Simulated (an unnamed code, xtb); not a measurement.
One start, two levels: C5H7N (intended: SMILES CC1=CCN=C1), all coordinates scaled by 1.20.

```xyz
13

C     -0.0964     1.5170    -1.6952
C     -0.0789     0.4109    -0.2853
C      0.9552    -0.7657    -0.0443
C      0.4792    -1.6526     1.4391
N     -0.9752    -0.8250     1.9569
C     -1.2768     0.3319     0.9717
H     -0.7182     0.9278    -2.7148
H     -0.7389     2.6414    -1.3827
H      1.1496     1.8225    -2.0567
H      1.9641    -1.0482    -0.8121
H      1.4262    -1.5531     2.3713
H      0.2106    -2.9273     1.1591
H     -2.3006     1.1205     1.0932
```
Charge 0, spin multiplicity 1.

With GFN2-xTB (xtb 6.7.1) the first stationary point (minimum) lies 11.61 eV below the start; the intended bonds are there; point group Cs.

### Question
What does B3LYP (VWN5)-D3(BJ)/def2-TZVP, restricted in the unnamed code give from the same start?

### Answer
The same connectivity: the first stationary point (minimum) lies 10.54 eV below the start; the intended bonds are there; point group Cs.
Bonds (Å): C1–C2 1.492, C1–H7 1.094, C1–H8 1.094, C1–H9 1.090, C2–C3 1.344, C2–C6 1.473, C3–C4 1.496, C3–H10 1.081, C4–N5 1.461, C4–H11 1.096, C4–H12 1.096, N5–C6 1.283, C6–H13 1.087; angles (°): C2–C1–H7 111.1, C2–C1–H8 111.1, C2–C1–H9 111.4, H7–C1–H8 106.9, H7–C1–H9 108.1, H8–C1–H9 108.1, C1–C2–C3 129.8, C1–C2–C6 124.8, C3–C2–C6 105.4, C2–C3–C4 107.9, C2–C3–H10 127.0, C4–C3–H10 125.1, C3–C4–N5 106.3, C3–C4–H11 113.0 (the first ones only).  Bonds are judged by distance (1.2 times the sum of covalent radii, 1.32 for bridging hydrogen, 1.5 where pieces are held stiffly; atoms across a flat four-ring of two O, N, S or halogen bridges, and doubly bridged s-block atoms, are not joined).
